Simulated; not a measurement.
The numbers below are computed, except where a source is named.
All-electron atom: the californium ion Cf79+ in [Ar] 3d1. Level of theory: scalar-relativistic Kohn-Sham, LDA (Slater exchange, VWN5 correlation), spin-polarised, spherical densities, finite nucleus; open shells are filled with parallel spins first (spin-orbit coupling, left out, can overturn this in heavy ions); Fermi nuclear charge, rms radius 5.84 fm (estimated from 0.836 A^(1/3) + 0.57 fm) (a radial shooting solver on a logarithmic mesh with Libxc functionals).

Normalised radial functions P(r) = r R(r), r in bohr:

| r | 2p down | 3s down | 3d up |
|---|---|---|---|
| 0.001088 | 0.0577 | 0.7577 | 0.0002 |
| 0.00134 | 0.0800 | 0.8491 | 0.0003 |
| 0.001663 | 0.1122 | 0.9471 | 0.0006 |
| 0.002064 | 0.1571 | 1.0443 | 0.0011 |
| 0.002541 | 0.2169 | 1.1313 | 0.0019 |
| 0.003154 | 0.3021 | 1.2062 | 0.0033 |
| 0.003914 | 0.4189 | 1.2531 | 0.0057 |
| 0.004858 | 0.5773 | 1.2561 | 0.0100 |
| 0.005981 | 0.7801 | 1.1993 | 0.0171 |
| 0.007423 | 1.0553 | 1.0570 | 0.0298 |
| 0.009213 | 1.4074 | 0.8090 | 0.0514 |
| 0.01143 | 1.8432 | 0.4406 | 0.0878 |
| 0.01408 | 2.3380 | -0.0269 | 0.1452 |
| 0.01747 | 2.9078 | -0.6010 | 0.2408 |
| 0.02169 | 3.4855 | -1.1950 | 0.3903 |
| 0.02691 | 3.9894 | -1.6872 | 0.6150 |
| 0.03314 | 4.3037 | -1.9109 | 0.9215 |
| 0.04113 | 4.3427 | -1.7167 | 1.3432 |
| 0.05104 | 4.0134 | -0.9839 | 1.8542 |
| 0.06284 | 3.3575 | 0.1795 | 2.3735 |
| 0.07799 | 2.4463 | 1.5883 | 2.8280 |
| 0.0968 | 1.5113 | 2.7399 | 3.0433 |
| 0.1201 | 0.7614 | 3.1884 | 2.8879 |
| 0.1479 | 0.3102 | 2.8224 | 2.3719 |
| 0.1836 | 0.0900 | 1.8993 | 1.6028 |
| 0.2278 | 0.0178 | 0.9453 | 0.8550 |
| 0.2828 | 0.0022 | 0.3309 | 0.3399 |
| 0.3482 | 0.0002 | 0.0809 | 0.0992 |
| 0.4321 | 0.0000 | 0.0113 | 0.0177 |

2p down: eigenvalue -27940 eV, 0 radial nodes, <r> = 0.0489 bohr, 90 % of the charge inside 0.0800 bohr. 3s down: eigenvalue -12774.0 eV, 2 radial nodes at r = 0.0139, 0.0611 bohr, <r> = 0.128 bohr, 90 % of the charge inside 0.187 bohr. 3d up: eigenvalue -10494.6 eV, 0 radial nodes, <r> = 0.118 bohr, 90 % of the charge inside 0.179 bohr.

Time and hardware: the calculation behind this took 0.13 s on one thread (processor not recorded).
